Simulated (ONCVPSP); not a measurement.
Which change was made? (Lr, ONCV)

Lr, optimised norm-conserving Vanderbilt (ONCV), made with ONCVPSP 4.0.1 (LDA (Perdew-Zunger), scalar-relativistic). Core [Xe] 4f14 5d10 6s2, reference 5f14 6p6 7s2 7p1. Waves: 7s: rc 2.85 bohr, ncon 4, nbas 8, qcut 2.4 1/bohr, 2 projectors, debl 1.8 Ha; 6p+7p: rc 2.10 bohr, ncon 3, nbas 6, qcut 5.7 1/bohr, 2 projectors; d scattering state at 0.06 Ha: rc 2.30 bohr, ncon 4, nbas 7, qcut 3.7 1/bohr, 1 projector; 5f: rc 1.15 bohr, ncon 4, nbas 8, qcut 15.5 1/bohr, local. Local part: the f channel. Core correction: Teter function, fcfact 2.5, rcfact 1.15.

In the d channel the program set the typed energies aside and used 0.050 Ha.

Cutoffs, loose and tight: the cutoffs (Ha) at which the residual kinetic energy of the hardest occupied pseudo-wave falls to 1 and 0.1 mHa per electron. They do not see the model core or the augmentation charge, which bear on the density cutoff. Test errors are all-electron minus pseudo excitation energies from the reference, over the configurations 5f14 6p6 7s2 7p0; 5f14 6p6 7s1 7p0; 5f14 6p6 7s0 7p0; 5f14 6p6 7s2 7p0.5; variants that change the core or the reference have their own tests. The largest error is taken over the tests solved by every variant that gives reliable tests at all, those not shown here included: 5f14 6p6 7s1 7p0; 5f14 6p6 7s2 7p0; 5f14 6p6 7s2 7p0.5.

The base gives: outcome: generated, projector energies reset by the program; cutoff, loose: 90 Ha; cutoff, tight: 101 Ha; bound ghosts: s, p, d; GHOST(+) flags above zero: none; largest test error (meV): -11.

Question: After one change the result is: outcome: generated, projector energies reset by the program; cutoff, loose: 71 Ha; cutoff, tight: 187 Ha; bound ghosts: s, p, d; GHOST(+) flags above zero: none; largest test error (meV): -12. Which change was it?
A. s: qcut 3.3; p: qcut 7.8; d: qcut 5; f: qcut 21.1
B. s: qcut 1.6; p: qcut 3.7; d: qcut 2.4; f: qcut 10.1
C. s: qcut 1.9; p: qcut 4.4; d: qcut 2.9; f: qcut 12

Answer: C. The others give: s: qcut 1.6; p: qcut 3.7; d: qcut 2.4; f: qcut 10.1 → outcome: generated, projector energies reset by the program; cutoff, loose: 193 Ha; cutoff, tight: 224 Ha; bound ghosts: s; GHOST(+) flags above zero: s, p, d; largest test error (meV): -12 | s: qcut 3.3; p: qcut 7.8; d: qcut 5; f: qcut 21.1 → outcome: failed: ERROR pspot: first pseudo wave function has node, program will stop.

Cost: 4 timed runs behind this (1 unconverged or failed) lasted 0.57 to 5.4 s of wall time each, on one thread (processor not recorded).
